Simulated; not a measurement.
Reactions of C2H8OSSi (`CO[SiH2]CS`).

Isolated molecules relaxed with PBE0-D4/def2-TZVP; ΔE leaves out vibrations. CCSD(T)/CBS is the MP2 limit (def2-TZVPP, def2-QZVPP) plus CCSD(T) − MP2 in def2-TZVPP, frozen cores. This one scheme is used for every species. DFT in def2-TZVPP. B3LYP here is the variant with VWN-RPA as its local correlation; programs differ in this. Triplets are unrestricted, without spin–orbit coupling. Elements past krypton have def2 core potentials. For Se, Sn outer-core shells are correlated without core-valence functions, which leaves a few kJ/mol of doubt a bond. Scalar relativity is left out up to krypton. One conformer a species, not always the lowest.

```csv
reaction,r2SCAN-D4 (eV),PBE-D4 (eV),B3LYP-D4 (eV),CCSD/CBS(def2) (eV)
`CO[SiH2]CS` + `F[SiH2]S[SiH3]` → `CO[SiH2]S[SiH2]F` + `[SiH3]CS`,-0.01,-0.01,-0.02,0.00
`CO[SiH2]CS` + `[NH2][Sn]([F])([F])[SeH]` → `SC[SiH2][SeH]` + `C[O][Sn]([NH2])([F])[F]`,1.03,0.96,1.07,1.01
`CO[SiH2]CS` → `CO[SiH2]SC`,-0.73,-0.73,-0.71,-0.69
`CO[SiH2]CS` + `CN[SiH]([SiH3])Cl` → `[SiH3][SiH2]CS` + `CN[SiH](Cl)OC`,-0.21,-0.18,-0.17,-0.20
`CO[SiH2]CS` + `OBS` → `COBS` + `O[SiH2]CS`,-0.07,-0.08,-0.06,-0.08
`CO[SiH2]CS` → `[CH2]` (triplet) + `O[SiH2]CS`,3.70,4.00,3.92,3.80
`CO[SiH2]CS` + `N[SiH3]` → `[SiH3]NCS` + `CO[SiH3]`,0.79,0.74,0.73,0.79
`CO[SiH2]CS` + H₂ → `CO[SiH3]` + CH₃SH,-0.11,-0.10,-0.16,-0.19
`CO[SiH2]CS` + `C[Si](F)(F)F` → `CO[SiH2]CC[Si](F)(F)F` + H₂S,0.11,0.09,0.06,0.09
`CO[SiH2]CS` → `COCS` + `[SiH2]`,4.19,3.90,3.95,4.03
```

Question: Give the CCSD(T)/CBS values in the same order. (Best estimate.)

Answer: The calculation gave: -0.01, 0.98, -0.70, -0.20, -0.08, 3.91, 0.80, -0.14, 0.09, 4.05 eV.

Largest T1 diagnostic: 0.014, for `[SiH2]`.

Wall times of runs on species here (2 to 18 atoms): PBE-D4/def2-TZVPP single point (25 runs), 0.1 to 15 s each on 2 to 4 threads, plus one NVIDIA H100 GPU for 4 of the runs; PBE0-D4/def2-TZVP vibrational analysis (19 runs), 0.15 s to 8.5 min each on 2 to 4 threads, plus one NVIDIA H100 GPU for 2 of the runs. They ran on various AMD EPYC, Arm Neoverse and Intel Xeon processors (where recorded). Some hosts and some GPUs were shared, so the times are rough. The program was a development build.
